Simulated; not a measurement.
Reaction (redistribution): `[PH2][GaH2]` + `[CH3][Zn][CH2]O` → `[CH3][Zn][PH2]` + `O[CH2][GaH2]`

Program: an electronic-structure code. Geometries: PBE0-D4/def2-TZVP. ΔE: electronic, gas phase. CBS: MP2 limit from def2 TZ/QZ plus the TZ coupled-cluster correction, frozen cores. DFT in def2-TZVPP. For Ga outer-core shells are correlated without core-valence functions, which leaves a few kJ/mol of doubt a bond. Scalar relativity is left out up to krypton. Each species was taken in one conformer, which may not be the lowest.

```csv
level,ΔE (kJ/mol)
PBE,-6.1
r2SCAN,-8.6
PBE0,-12.3
SCS-MP2/def2-TZVPP,-14.6
```

Task: What does CCSD(T)/CBS give? (Best estimate.)

Result: The calculation gave: -16.7 kJ/mol. The listed levels differ from it by 10.6, 8.1, 4.4, 2.1 kJ/mol.

Largest T1 diagnostic among the species: 0.014.

From PBE to PBE0 (25 % exact exchange), in def2-TZVPP and without D4, ΔE moves by −6.2 kJ/mol. In def2-TZVPP, CCSD(T) changes the Hartree–Fock value by +12.7 kJ/mol (the triples alone add +2.1 kJ/mol) and MP2 changes it by +12.9 kJ/mol.

CCSD(T)/CBS has its own doubt, a few kJ/mol and more with outer-core shells, so smaller differences from it don't rank the levels.

Wall-clock times of runs on species here (6 to 10 atoms): PBE0-D4/def2-TZVPP single point (4 runs), 1.9 to 4.5 s each on 2 to 4 threads; PBE0-D4/def2-TZVP vibrational analysis (3 runs), 64 s to 2.2 min each on 2 threads. They ran on various Arm Neoverse and Intel Xeon processors. The hosts were shared, so the times are rough. The program was a development build.
